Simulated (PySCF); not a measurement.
PySCF input for Ga2(mu-H)2(F)4 (F₄Ga₂H₂), SMILES [F][GaH][F].[F][GaH][F] (of the two monomers; the molecule is their bridged dimer), neutral, multiplicity 1, TPSSh-D3(BJ)/def2-SVP. Geometry: TPSSh-D3(BJ)/def2-SVP. The isomer is the one that the SMILES or the coordinates give; other isomers of the formula were not compared.

```python
import numpy as np
from pyscf import gto, scf, dft, df
from pyscf.hessian import thermo

mol = gto.M(
    atom='''
    Ga   -0.42237711    1.42421344    0.00000000
    Ga    0.42237711   -1.42421344    0.00000000
    H     1.89418959   -1.86208479    0.00000000
    F     1.02447106    2.40507324    0.00000000
    F     0.00000000    0.00000000    1.23393579
    H    -1.89418959    1.86208479    0.00000000
    F     0.00000000    0.00000000   -1.23393579
    F    -1.02447106   -2.40507324    0.00000000
    ''',
    basis='def2-SVP',
    charge=0,
    spin=0,
    max_memory=1600,
    verbose=3,
)
mf = dft.RKS(mol, xc='tpssh').density_fit(auxbasis='def2-universal-jkfit')
mf.disp = 'd3bj'
mf.grids.level = 4
mf.conv_tol = 1e-11
mf.max_cycle = 100
mf.kernel()

# [left out here: the lines that compute and print the analytic Hessian (its translational invariance restored by hand, since the grid's response is missing), thermochemistry and intensities]
```

Output:

```
converged SCF energy = -4249.6485368916

WARN: MGGA Hessian is sensitive to dft grids. grids.level 4 may not be dense enough.


WARN: DFTD3 does not support analytical Hessian, using finite difference


WARN: Mole.unit (angstrom) is changed to Bohr

Mode                                 0                   1                   2
Irrep
Freq [cm^-1]                       51.1373            114.0039            130.3821
Reduced mass [au]                  11.7463             13.2898             23.4914
Force const [Dyne/A]                0.0181              0.1018              0.2353
Char temp [K]                      73.5752            164.0262            187.5908
Normal mode                   x     y     z       x     y     z       x     y     z
       0  Ga                -0.00 -0.02  0.00   -0.00 -0.00  0.03    0.03  0.03  0.00
       1  Ga                -0.00 -0.02 -0.00    0.00  0.00  0.03   -0.03 -0.03  0.00
       2   H                -0.03 -0.13  0.00    0.00 -0.00  0.12   -0.02  0.01  0.00
       3   F                -0.08  0.09 -0.00    0.00 -0.00 -0.15   -0.04  0.13 -0.00
       4   F                 0.09  0.00 -0.00    0.00  0.00  0.04   -0.00 -0.00 -0.01
       5   H                -0.03 -0.13 -0.00   -0.00 -0.00  0.12    0.02 -0.01  0.00
       6   F                 0.09  0.00  0.00   -0.00 -0.00  0.04   -0.00  0.00  0.01
       7   F                -0.08  0.09  0.00   -0.00  0.00 -0.15    0.04 -0.13 -0.00
Mode                                 3                   4                   5
Irrep
Freq [cm^-1]                      182.3182            241.3837            246.7894
Reduced mass [au]                  20.6932             18.5658             17.3643
Force const [Dyne/A]                0.4053              0.6374              0.6231
Char temp [K]                     262.3153            347.2974            355.0749
Normal mode                   x     y     z       x     y     z       x     y     z
       0  Ga                -0.00  0.00  0.03    0.04 -0.07 -0.00   -0.03  0.01  0.00
       1  Ga                -0.00 -0.00 -0.03   -0.04  0.07  0.00   -0.03  0.01  0.00
       2   H                -0.00 -0.00 -0.02   -0.02  0.13 -0.00   -0.05 -0.06  0.00
       3   F                 0.00 -0.00 -0.09   -0.02  0.02 -0.00    0.02 -0.08  0.00
       4   F                -0.11 -0.04 -0.00    0.00  0.00  0.06    0.11  0.05 -0.00
       5   H                -0.00  0.00  0.02    0.02 -0.13  0.00   -0.05 -0.06 -0.00
       6   F                 0.11  0.04  0.00    0.00  0.00 -0.06    0.11  0.05  0.00
       7   F                 0.00 -0.00  0.09    0.02 -0.02  0.00    0.02 -0.08 -0.00
Mode                                 6                   7                   8
Irrep
Freq [cm^-1]                      340.6594            428.3378            476.1482
Reduced mass [au]                   4.8614              6.4163              8.3159
Force const [Dyne/A]                0.3324              0.6936              1.1108
Char temp [K]                     490.1330            616.2827            685.0713
Normal mode                   x     y     z       x     y     z       x     y     z
       0  Ga                 0.00 -0.00  0.03    0.00  0.00  0.03   -0.01  0.04 -0.00
       1  Ga                -0.00  0.00 -0.03    0.00  0.00  0.03   -0.01  0.04  0.00
       2   H                 0.00  0.00  0.29   -0.00 -0.00  0.24   -0.07 -0.19 -0.00
       3   F                -0.00  0.00  0.00    0.00 -0.00  0.00    0.00 -0.00  0.00
       4   F                -0.02  0.13  0.00   -0.00  0.00 -0.14    0.03 -0.13 -0.00
       5   H                -0.00  0.00 -0.29   -0.00 -0.00  0.24   -0.07 -0.19  0.00
       6   F                 0.02 -0.13 -0.00    0.00 -0.00 -0.14    0.03 -0.13  0.00
       7   F                 0.00  0.00 -0.00    0.00  0.00  0.00    0.00 -0.00 -0.00
Mode                                 9                  10                  11
Irrep
Freq [cm^-1]                      504.6017            548.9306            549.5949
Reduced mass [au]                  11.5701              1.3033              1.1851
Force const [Dyne/A]                1.7357              0.2314              0.2109
Char temp [K]                     726.0095            789.7889            790.7448
Normal mode                   x     y     z       x     y     z       x     y     z
       0  Ga                -0.01  0.03  0.00    0.00  0.00  0.00   -0.00 -0.00  0.02
       1  Ga                 0.01 -0.03  0.00    0.00  0.00 -0.00   -0.00  0.00  0.02
       2   H                 0.06  0.13 -0.00   -0.00 -0.00  0.61    0.00  0.00 -0.65
       3   F                 0.01  0.00 -0.00   -0.00 -0.00 -0.02   -0.00  0.00 -0.02
       4   F                 0.00 -0.00  0.15    0.03 -0.07 -0.00   -0.00  0.00 -0.04
       5   H                -0.06 -0.13 -0.00   -0.00 -0.00 -0.61    0.00  0.00 -0.65
       6   F                 0.00 -0.00 -0.15   -0.03  0.07 -0.00    0.00 -0.00 -0.04
       7   F                -0.01 -0.00 -0.00    0.00 -0.00  0.02   -0.00  0.00 -0.02
Mode                                12                  13                  14
Irrep
Freq [cm^-1]                      566.1778            570.5661            714.1225
Reduced mass [au]                   1.1095              1.1698             18.7689
Force const [Dyne/A]                0.2095              0.2244              5.6394
Char temp [K]                     814.6039            820.9175           1027.4633
Normal mode                   x     y     z       x     y     z       x     y     z
       0  Ga                 0.01  0.01  0.00    0.01  0.00  0.00    0.03  0.02  0.00
       1  Ga                -0.01 -0.01 -0.00    0.01  0.00  0.00    0.03  0.02 -0.00
       2   H                 0.19  0.64  0.00   -0.17 -0.63 -0.00    0.04  0.05 -0.00
       3   F                 0.01 -0.02 -0.00    0.00 -0.01 -0.00   -0.12 -0.08  0.00
       4   F                -0.00  0.00 -0.04   -0.04  0.04  0.00   -0.00  0.01 -0.00
       5   H                -0.19 -0.64 -0.00   -0.17 -0.63  0.00    0.04  0.05  0.00
       6   F                -0.00  0.00  0.04   -0.04  0.04 -0.00   -0.00  0.01  0.00
       7   F                -0.01  0.02  0.00    0.00 -0.01 -0.00   -0.12 -0.08 -0.00
Mode                                15                  16                  17
Irrep
Freq [cm^-1]                      714.7417           2112.8956           2114.1617
Reduced mass [au]                  19.0335              1.0218              1.0218
Force const [Dyne/A]                5.7288              2.6875              2.6909
Char temp [K]                    1028.3542           3039.9863           3041.8080
Normal mode                   x     y     z       x     y     z       x     y     z
       0  Ga                -0.03 -0.02 -0.00   -0.01  0.00  0.00    0.01 -0.00 -0.00
       1  Ga                 0.03  0.02  0.00   -0.01  0.00 -0.00   -0.01  0.00  0.00
       2   H                 0.04  0.05  0.00    0.67 -0.20 -0.00    0.67 -0.20  0.00
       3   F                 0.12  0.08 -0.00    0.00  0.00 -0.00    0.00 -0.00  0.00
       4   F                 0.00 -0.00 -0.00   -0.00  0.00  0.00    0.00 -0.00  0.00
       5   H                -0.04 -0.05 -0.00    0.67 -0.20  0.00   -0.67  0.20 -0.00
       6   F                 0.00 -0.00  0.00   -0.00  0.00 -0.00    0.00 -0.00 -0.00
       7   F                -0.12 -0.08 -0.00    0.00  0.00  0.00   -0.00  0.00 -0.00
temperature 298.1500 [K]
pressure 101325.00 [Pa]
Rotational constants [GHz] 3.89268 0.89054 0.86892
Symmetry number 2
Zero-point energy (ZPE) 0.02416 [Eh]   63443.666 [J/mol]
                           tot       elec      trans        rot        vib
Entropy [J/mol/K]       387.458      0.000    175.868    115.815     95.774
Cv [J/mol/K]            120.729      0.000     12.472     12.472     95.786
Cp [J/mol/K]            129.044      0.000     20.786     12.472     95.786
Internal energy [J/mol]                      3718.434   3718.434  78846.009
Internal energy [Eh]   -4249.61567  -4249.64854
Enthalpy [J/mol]                             6197.391   3718.434  78846.009
Enthalpy [Eh]          -4249.61473
Gibbs free energy [J/mol]                  -46237.770 -30811.810  50290.906
Gibbs free energy [Eh] -4249.65873
mode   freq/cm-1   IR/(km/mol)
   1       51.14         5.906
   2      114.00        10.731
   3      130.38         0.000
   4      182.32         0.000
   5      241.38         0.000
   6      246.79        55.055
   7      340.66         0.000
   8      428.34        22.293
   9      476.15       346.095
  10      504.60         0.000
  11      548.93         0.000
  12      549.59       182.612
  13      566.18         0.000
  14      570.57        99.745
  15      714.12        94.307
  16      714.74         0.000
  17     2112.90       115.046
  18     2114.16         0.000
max |gradient| / (hartree/bohr): 9.221192409781879e-05
APT charges: [ 1.619   1.619  -0.2491 -0.6037 -0.7661 -0.2491 -0.7661 -0.6037]
```

Self-consistency was reached.

Cost: about 8 core-minutes (a rough figure).
